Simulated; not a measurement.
Q: Rn V, configuration [Hg] 6p2. Calculated with a radial shooting solver on a logarithmic mesh with Libxc functionals: scalar-relativistic Kohn-Sham, LDA (Slater exchange, Perdew-Wang correlation), spin-unpolarised, spherical densities, point nucleus. Some entries of the table are withheld. Estimate them.

| orbital | occ. | eigenvalue (eV) | r(max) (bohr) |
|---|---|---|---|
| 1s | 2 | -98621.92 | 0.009123 |
| 2s | 2 | -17996.06 | 0.05342 |
| 2p | 6 | (1) | 0.04491 |
| 3s | 2 | -4446.504 | 0.1508 |
| 3p | 6 | -3675.005 | 0.1520 |
| 3d | 10 | -2936.366 | 0.1239 |
| 4s | 2 | -1092.765 | 0.3375 |
| 4p | 6 | -840.2080 | (2) |
| 4d | 10 | (3) | (4) |
| 4f | 14 | -261.0575 | 0.3202 |
| 5s | 2 | -245.5564 | 0.7186 |
| 5p | 6 | (5) | 0.7997 |
| 5d | 10 | (6) | 0.9334 |
| 6s | 2 | -62.3711 | 1.599 |
| 6p | 2 | -45.1162 | 1.901 |

A: 
(1) 2p eigenvalue (eV): -15266.07
(2) 4p r(max) (bohr): 0.3578
(3) 4d eigenvalue (eV): -563.1994
(4) 4d r(max) (bohr): 0.3623
(5) 5p eigenvalue (eV): -171.4464
(6) 5d eigenvalue (eV): -89.5875

Run time: the calculation behind this took 0.15 s on one thread (processor not recorded).
